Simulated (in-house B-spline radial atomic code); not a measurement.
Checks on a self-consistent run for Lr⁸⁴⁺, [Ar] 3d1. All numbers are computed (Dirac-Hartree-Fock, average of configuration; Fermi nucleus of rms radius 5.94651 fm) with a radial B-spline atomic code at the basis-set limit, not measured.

| orbital | q | ε (Eh) | <1/r> | <r²> | small-component weight |
| --- | --- | --- | --- | --- | --- |
| 1s1/2 | 2 | -5954.92483 | 152.553 | 0.000186921 | 0.16676 |
| 2s1/2 | 2 | -1394.71539 | 39.9939 | 0.0026569 | 0.040762 |
| 2p1/2 | 2 | -1361.16051 | 40.005 | 0.00177379 | 0.040928 |
| 2p3/2 | 4 | -1106.33098 | 26.2388 | 0.0028778 | 0.03302 |
| 3s1/2 | 2 | -542.72056 | 15.0738 | 0.0159685 | 0.015533 |
| 3p1/2 | 2 | -528.91693 | 14.9874 | 0.0140073 | 0.015454 |
| 3p3/2 | 4 | -460.90647 | 11.2516 | 0.018729 | 0.01332 |
| 3d3/2 | 0.4 | -446.06780 | 11.1141 | 0.0134338 | 0.013082 |
| 3d5/2 | 0.6 | -432.71354 | 10.4604 | 0.0146178 | 0.012611 |

Electron-electron repulsion V_ee = 2235.8275 hartree.

(1) What total energy follows from the eigenvalues?

(2) Does the Dirac virial theorem hold?

(3) What diamagnetic shielding (Lamb formula) and susceptibility (Langevin formula) do the radii give?

## Answers

(1) The eigenvalues count the repulsion twice, so E = Σqε - V_ee = -26271.881 - 2235.828 = -28507.709 hartree; the run printed -28507.709.

(2) For a point nucleus E = -2c²Σq·w, with w the small-component weight. Here Σq·w = 0.75704 and c = 137.0360, so the ratio E/(-2c²Σq·w) is 1.002633; the finite nucleus accounts for the departure from 1.

(3) σ = (α²/3)Σq<1/r> = 685.909/(3·137.036²) = 12175 ppm, and χ = -0.79199×10⁻⁶·Σq<r²> = -0.1344×10⁻⁶ cm³/mol with Σq<r²> = 0.16976 bohr². Both are non-relativistic formulas without the paramagnetism of open shells; for so heavy an element the full relativistic shielding is larger by tens of per cent and can be twice as large.

Run time: a run of the calculation behind this took 0.43 s of wall time on one thread (processor not recorded).
